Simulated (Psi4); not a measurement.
H6BP, charge -1, doublet, geometry from GFN2-xTB (a state made from the parent by changing its charge; the spin is typed, not shown lowest) (a gas-phase anion, which may not be bound at this level); CAM-B3LYP/aug-cc-pVTZ run with Psi4.

The Psi4 input:
```
memory 2 GB

molecule mol {
-1 2
  B     0.359092    1.092579    0.709708
  H     1.497031    1.004533    1.103389
  H     0.224572    2.014918   -0.057943
  H    -0.426166    1.128521    1.626417
  P    -0.086713   -0.515713   -0.305301
  H     0.265643   -0.118857   -1.739069
  H    -1.417698   -0.312391   -0.677803
  H    -0.638154   -1.443922    0.775986
}

set basis aug-cc-pvtz
set reference uks

energy('cam-b3lyp')
print_variables()
```

Q: Predict the main parts of the log of this Psi4 run.

A: 
```
   => Loading Basis Set <=

    Name: AUG-CC-PVTZ
    Role: ORBITAL
    Keyword: BASIS

         ---------------------------------------------------------
                                   SCF
               by Justin Turney, Rob Parrish, Andy Simmonett
                          and Daniel G. A. Smith
                              UKS Reference
         ---------------------------------------------------------

  ==> Geometry <==

    Molecular point group: c1
    Full point group: C1

    Geometry (in Angstrom), charge = -1, multiplicity = 2:

       Center              X                  Y                   Z               Mass
    ------------   -----------------  -----------------  -----------------  -----------------
         B            0.343083635054     1.127025148804     0.722281053810    11.009305360000
         H            1.481022635054     1.038979148804     1.115962053810     1.007825032230
         H            0.208563635054     2.049364148804    -0.045369946190     1.007825032230
         H           -0.442174364946     1.162967148804     1.638990053810     1.007825032230
         P           -0.102721364946    -0.481266851196    -0.292727946190    30.973761998420
         H            0.249634635054    -0.084410851196    -1.726495946190     1.007825032230
         H           -1.433706364946    -0.277944851196    -0.665229946190     1.007825032230
         H           -0.654162364946    -1.409475851196     0.788559053810     1.007825032230

  Running in c1 symmetry.

  Rotational constants: A =      1.63810  B =      0.36265  C =      0.34236 [cm^-1]
  Rotational constants: A =  49108.93886  B =  10871.90899  C =  10263.70714 [MHz]
  Nuclear repulsion =   58.148145669207238

  Charge       = -1
  Multiplicity = 2
  Electrons    = 27
  Nalpha       = 14
  Nbeta        = 13

  ==> Algorithm <==

  SCF Algorithm Type is DF.
  DIIS enabled.
  MOM disabled.
  Fractional occupation disabled.
  Guess Type is SAD.
  Energy threshold   = 1.00e-06
  Density threshold  = 1.00e-06
  Integral threshold = 1.00e-12

  ==> Primary Basis <==

  Basis Set: AUG-CC-PVTZ
    Blend: AUG-CC-PVTZ
    Number of shells: 84
    Number of basis functions: 234
    Number of Cartesian functions: 264
    Spherical Harmonics?: true
    Max angular momentum: 3

  ==> DFT Potential <==

   => LibXC <=

    Version 7.1.2
    S. Lehtola, C. Steigemann, M. J. T. Oliveira, and M. A. L. Marques,  SoftwareX 7, 1–5 (2018) (10.1016/j.softx.2017.11.002)

   => Composite Functional: CAM-B3LYP <=

    CAM-B3LYP Hyb-GGA Exchange-Correlation Functional

    T. Yanai, D. P. Tew, and N. C. Handy,  Chem. Phys. Lett. 393, 51 (2004) (10.1016/j.cplett.2004.06.011)

    Deriv               =              1
    GGA                 =           TRUE
    Meta                =          FALSE

    Exchange Hybrid     =           TRUE
    MP2 Hybrid          =          FALSE

   => Exchange Functionals <=

    0.3500         Becke 88 [omega = 0.3300]
    0.4600   Short-range recipe for B88 functional - erf [omega = 0.3300]

   => Exact (HF) Exchange <=

    0.4600            HF,LR [omega = 0.3300]
    0.1900               HF

   => Correlation Functionals <=

    0.1900   Vosko, Wilk & Nusair (VWN5)
    0.8100   Lee, Yang & Parr

   => LibXC Density Thresholds  <==

    XC_HYB_GGA_XC_CAM_B3LYP:  1.00E-14

   => Molecular Quadrature <=

    Radial Scheme          =       TREUTLER
    Pruning Scheme         =           NONE
    Nuclear Scheme         =       TREUTLER

    Blocking Scheme        =         OCTREE
    BS radius alpha        =              1
    Pruning alpha          =              1
    Radial Points          =             75
    Spherical Points       =            302
    Total Points           =         175039
    Total Blocks           =           1363
    Max Points             =            256
    Max Functions          =            234
    Weights Tolerance      =       1.00E-15

   => Loading Basis Set <=

    Name: (AUG-CC-PVTZ AUX)
[...]
    Using symmetric orthogonalization.

  ==> Pre-Iterations <==

  SCF Guess: Superposition of Atomic Densities via on-the-fly atomic UHF (no occupation information).

   -------------------------
    Irrep   Nso     Nmo
   -------------------------
     A        234     234
   -------------------------
    Total     234     234
   -------------------------

  ==> Iterations <==

                           Total Energy        Delta E     RMS |[F,P]|

   @DF-UKS iter SAD:  -369.24971299627350   -3.69250e+02   0.00000e+00
   @DF-UKS iter   1:  -369.50355437077377   -2.53841e-01   2.68373e-03 ADIIS/DIIS
   @DF-UKS iter   2:  -369.55445709240990   -5.09027e-02   2.29885e-03 ADIIS/DIIS
   @DF-UKS iter   3:  -369.76244039901746   -2.07983e-01   1.75843e-04 ADIIS/DIIS
   @DF-UKS iter   4:  -369.76403323808449   -1.59284e-03   4.93830e-05 DIIS
   @DF-UKS iter   5:  -369.76419828631481   -1.65048e-04   1.37669e-05 DIIS
   @DF-UKS iter   6:  -369.76422084998688   -2.25637e-05   7.42139e-06 DIIS
   @DF-UKS iter   7:  -369.76422598184826   -5.13186e-06   2.41199e-06 DIIS
   @DF-UKS iter   8:  -369.76422706855254   -1.08670e-06   9.27776e-07 DIIS
   @DF-UKS iter   9:  -369.76422720687827   -1.38326e-07   3.59628e-07 DIIS
  Energy and wave function converged.

  ==> Post-Iterations <==

   Electrons on quadrature grid:
      Nalpha   =   13.9999832229 ; deviation = -1.678e-05
      Nbeta    =   12.9999970274 ; deviation = -2.973e-06
      Ntotal   =   26.9999802503 ; deviation = -1.975e-05

   @Spin Contamination Metric:   8.679435541E-03
   @S^2 Expected:                7.500000000E-01
   @S^2 Observed:                7.586794355E-01
   @S   Expected:                5.000000000E-01
   @S   Observed:                5.000000000E-01

    Orbital Energies [Eh]
    ---------------------

    Alpha Occupied:

[...]
    Alpha Virtual:

[...]
     234A     13.863646

    Beta Occupied:

[...]
      13A     -0.135371

    Beta Virtual:

[...]
    Final Occupation by Irrep:
              A
    DOCC [    13 ]
    SOCC [     1 ]
    NA   [    14 ]
    NB   [    13 ]

  @DF-UKS Final Energy:  -369.76422720687827

   => Energetics <=

    Nuclear Repulsion Energy =             58.1481456692072385
    One-Electron Energy =                -629.3204140047453166
    Two-Electron Energy =                 223.5441804958932721
    DFT Exchange-Correlation Energy =     -22.1361393672334792
    Empirical Dispersion Energy =           0.0000000000000000
    VV10 Nonlocal Energy =                  0.0000000000000000
    Total Energy =                       -369.7642272068782745

  UHF NO Occupations:
  HONO-2 :   12  A 1.9988282
  HONO-1 :   13  A 1.9972172
  HONO-0 :   14  A 1.0000000
  LUNO+0 :   15  A 0.0027828
  LUNO+1 :   16  A 0.0011718
  LUNO+2 :   17  A 0.0003159
  LUNO+3 :   18  A 0.0000469

Computation Completed

Properties will be evaluated at   0.000000,   0.000000,   0.000000 [a0]

Properties computed using the SCF density matrix

 Multipole Moments:

 ------------------------------------------------------------------------------------
     Multipole            Electronic (a.u.)      Nuclear  (a.u.)        Total (a.u.)
 ------------------------------------------------------------------------------------

 L = 1.  Multiply by 2.5417464519 to convert [e a0] to [Debye]
 Dipole X            :          0.4995250           -0.7865503           -0.2870252
 Dipole Y            :         -2.5478995            1.6924422           -0.8554572
 Dipole Z            :         -1.1733203            0.6177541           -0.5555662
 Magnitude           :                                                    1.0596435

 ------------------------------------------------------------------------------------

  Variable Map:
  ----------------------------------------------------------------------------
[...]
  Array Variable Map:
  ----------------------------------------------------------------------------
[...]
[...]
```
